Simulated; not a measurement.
All-electron atom: Rf in [Rn] 5f14 6d2 7s2. All-electron calculation, scalar-relativistic Kohn-Sham, exchange-only B88, spin-unpolarised, spherical densities, finite nucleus; Fermi nuclear charge, rms radius 5.95 fm (estimated from 0.836 A^(1/3) + 0.57 fm). Program: a radial shooting solver on a logarithmic mesh with Libxc functionals.

Normalised radial functions P(r) = r R(r), r in bohr:

```
   r/bohr * 5d, o 7s (the largest magnitude, 1.41, reaches the edge; | marks zero, & curves that meet)
0.0004846                             &
0.0008086                             *o
 0.001338                             *o
 0.002233                             *o
 0.003727                             *o
 0.006169                             *o
  0.01029                             &
  0.01718                            o|*
  0.02843                            o|   *
  0.04744                             o        *
  0.07917                             | o        *
    0.131                             &
   0.2187             *             o |
   0.3649                             |  &
    0.604                             o                          *
    1.008                        o    |             *
    1.682                             | *  o
    2.784                             *           o
    4.645                             *      o
    7.751                             *o
    12.83                             &
    21.41                             &
```

5d: eigenvalue -168.45 eV, 2 radial nodes at r = 0.132, 0.351 bohr, <r> = 0.688 bohr, 90 % of the charge inside 0.997 bohr. 7s: eigenvalue -5.198 eV, 6 radial nodes at r = 0.0121, 0.0514, 0.133, 0.288, 0.597, 1.36 bohr, <r> = 3.32 bohr, 90 % of the charge inside 4.93 bohr.

Cost: the calculation behind this needed 0.22 s on one thread (processor not recorded).
